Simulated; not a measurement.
Basis sets compared for GaMe2F (C₂H₆FGa). Charge 0, multiplicity 1. Geometry B3LYP-D4/def2-SVP. The program on 4 threads of Arm Neoverse V1 on a shared host; times are rough, and most runs start from earlier orbitals.

```xyz
10

Ga   -0.2714   -0.3088    0.3416
C    -0.1240   -1.0893   -1.4588
H     0.9270   -1.3349   -1.6826
H    -0.4704   -0.3800   -2.2273
H    -0.7229   -2.0092   -1.5203
C     0.3691    1.3659    1.1523
H    -0.1623    2.2264    0.7136
H     1.4455    1.5109    0.9687
H     0.1851    1.3536    2.2362
F    -1.1758   -1.3345    1.4767
```

Binding counts from free atoms (Ga doublet, C triplet, H doublet, F doublet) in the same basis, without a counterpoise term.

| level | functions | energy (Eh) | HOMO (eV) | LUMO (eV) | binding per atom (eV) | wall time |
| --- | --- | --- | --- | --- | --- | --- |
| PBE-D4/def2-SVP | 104 | -2103.6882 | -6.55 | -1.30 | 3.77 | 0.85 s |
| PBE0-D4/def2-SVP | 104 | -2103.7469 | -7.92 | -0.51 | 3.73 | 1.2 s |

Q: Estimate the rows for PBE-D4/def2-TZVP, PBE0-D4/def2-TZVP (with forces).

A: 
| level | functions | energy (Eh) | HOMO (eV) | LUMO (eV) | binding per atom (eV) | wall time |
| --- | --- | --- | --- | --- | --- | --- |
| PBE-D4/def2-TZVP | 177 | -2104.1533 | -6.69 | -1.42 | 3.75 | 1.4 s |
| PBE0-D4/def2-TZVP (with forces) | 177 | -2104.2068 | -7.99 | -0.61 | 3.70 | 3.1 s |
